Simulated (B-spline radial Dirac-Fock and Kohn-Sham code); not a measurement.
## Ra⁷⁶⁺: eigenvalues, ΔSCF and the reference

System: Ra⁷⁶⁺ in the configuration [Ne] 3s2.

The density-functional columns are spherical, spin-unpolarised Dirac-Kohn-Sham results without Breit or QED terms: −ε is minus the orbital energy of the initial state and ΔSCF the difference of two total energies. The reference in the last column comes from relaxed Dirac-Fock hole states (ΔSCF) with Breit and QED corrections and a finite nucleus. All numbers are from an atomic code on a B-spline grid, in eV; a selection of levels is shown. The Kohn-Sham columns are given as differences from the reference. For the 1s level of heavy atoms much of the gap between ΔSCF and the reference is the Breit and QED part, -617.0 eV here; for other levels the error of the functional can be larger.

| level | LDA −ε − DF | LDA ΔSCF − DF | Dirac-Fock |
| --- | --- | --- | --- |
| K (1s) | -169.2 | +617.5 | 111390.8 |
| L1 (2s) | -210.3 | -15.3 | 26269.3 |
| L2 (2p1/2) | -125.0 | +116.3 | 25605.4 |
| L3 (2p3/2) | -156.1 | +46.0 | 22472.1 |
| M1 (3s) | -38.4 | +38.8 | 10719.6 |

For the outermost level NIST gives 10720 ± 110 eV (theoretical); the differences from it are LDA −ε -38.85, LDA ΔSCF +38.39, Dirac-Fock -0.45 eV.

Values without a named source are computed, but for edge energies of neutral atoms, which are taken from tables.
